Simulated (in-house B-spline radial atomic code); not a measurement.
Radial electron density of the hassium ion Hs⁺, [Rn] 5f14 6d5 7s2. Method: scalar-relativistic (X2C) LDA exchange-only, spin-polarised, spherical fractional occupations, Fermi nucleus of rms radius 5.96664 fm. Calculated with an all-electron radial atomic-structure program (B-spline basis).

One-electron X2C: radii and densities carry no picture-change correction, so inner-shell <1/r> comes out high (for 1s by about 2 % at Z = 33, 5 % at 54, 10 % at 75, 30 % at 118) and <r> low.

Columns: r (bohr), 4πr²n(r) (electrons per bohr), bar.

```
0.000185    19.13 ####
0.000233    24.67 #####
0.000294    31.41 ######
 0.00037    39.42 ########
0.000466       49 ##########
0.000587    60.34 ############
 0.00074    73.61 ###############
0.000932    88.76 ##################
 0.00117    105.4 #####################
 0.00148    124.1 #########################
 0.00186    142.7 ############################
 0.00235    160.9 ################################
 0.00296    176.1 ###################################
 0.00372    186.3 #####################################
 0.00469    189.4 #####################################
 0.00591    183.9 ####################################
 0.00744    170.8 ##################################
 0.00938    154.2 ##############################
  0.0118    142.5 ############################
  0.0149    145.1 #############################
  0.0187    166.2 #################################
  0.0236    199.2 #######################################
  0.0297    222.7 ############################################
  0.0375    217.2 ###########################################
  0.0472    188.8 #####################################
  0.0595    174.3 ##################################
  0.0749    197.5 #######################################
  0.0943    221.3 ############################################
   0.119    194.3 ######################################
    0.15    151.1 ##############################
   0.189    156.8 ###############################
   0.238    168.2 #################################
   0.299    123.4 ########################
   0.377    73.56 ###############
   0.475    66.77 #############
   0.598    63.84 #############
   0.753    45.79 #########
   0.949    29.04 ######
     1.2    17.99 ####
    1.51    10.41 ##
     1.9    5.758 #
    2.39    3.166 #
    3.01    1.514 
    3.79   0.5314 
    4.78    0.119 
    6.02  0.01556 
    7.58 0.001057 
    9.55 3.199e-05
```

On this grid the curve has 4 maxima, near 0.00469, 0.0297, 0.0943, 0.238 bohr.

The 6d up radial function P(r) = rR(r), positive near the nucleus:

```csv
r (bohr),P
0.00469,0.00125
0.00744,0.003873
0.0118,0.01157
0.0187,0.03208
0.0297,0.07839
0.0472,0.1516
0.0749,0.1843
0.119,0.02869
0.189,-0.234
0.299,-0.07292
0.475,0.3617
0.753,0.03577
1.2,-0.6626
1.9,-0.7533
3.01,-0.3869
4.78,-0.08953
7.58,-0.006876
```

Time and hardware: the calculation behind this took 0.51 s of wall time on one thread (processor not recorded).
